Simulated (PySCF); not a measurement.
Mo(CNH)(CO)5, C6HMoNO5 (singlet state).
Bonds: Mo1–C2, Mo1–C5, Mo1–C7, Mo1–C9, Mo1–C11, Mo1–C13, C2–N3, C5–O6, C7–O8, C9–O10, C11–O12, C13–O14. Hydrogens: H4 on N3.

Method: PySCF, PBE0-D3(BJ)/def2-SVP geometry optimisation, gas phase, def2 core potentials past Kr.

What internal coordinates does the optimisation give?

```json
{"bond": "Mo1–C2", "length (Å)": "2.094"}
{"bond": "Mo1–C5", "length (Å)": "2.037"}
{"bond": "Mo1–C7 and 3 like bonds", "length (Å)": "2.048"}
{"bond": "C2–N3", "length (Å)": "1.173"}
{"bond": "N3–H4", "length (Å)": "1.001"}
{"bond": "C5–O6", "length (Å)": "1.145"}
{"bond": "C7–O8 and 3 like bonds", "length (Å)": "1.143"}
```

Bonds in one row agree within 0.01 Å and their mean is given. A selection of angles:
```json
{"angle": "C2–Mo1–C5", "degrees": "179.9"}
{"angle": "C2–Mo1–C7", "degrees": "89.6"}
{"angle": "C5–Mo1–C7", "degrees": "90.3"}
{"angle": "C7–Mo1–C9", "degrees": "179.3"}
{"angle": "C7–Mo1–C11", "degrees": "90.0"}
{"angle": "Mo1–C2–N3", "degrees": "180.0"}
{"angle": "C2–N3–H4", "degrees": "179.9"}
{"angle": "Mo1–C5–O6", "degrees": "180.0"}
{"angle": "Mo1–C7–O8", "degrees": "179.9"}
```

Mo1 (molybdenum bonded to 6 C) is octahedral (the three widest angles are 179.9°, 179.5° and 179.3°, the others run from 89.6° to 90.4°). All 5 C–O bonds measure 1.143 to 1.145 Å. The 6 C–Mo bonds span 2.037 Å (Mo1–C5) to 2.094 Å (Mo1–C2), a spread of 0.057 Å.

Point group: C4v (every atom within 0.08 Å of its image). Whether it is a minimum is left open (no frequencies).

The PBE0-D3(BJ)/def2-SVP geometry optimisation behind this (14 atoms in its input) needed 14 min of wall time on one thread of AMD EPYC, with a peak memory of 1.2 GiB. The host was shared with other jobs, which can slow a run.
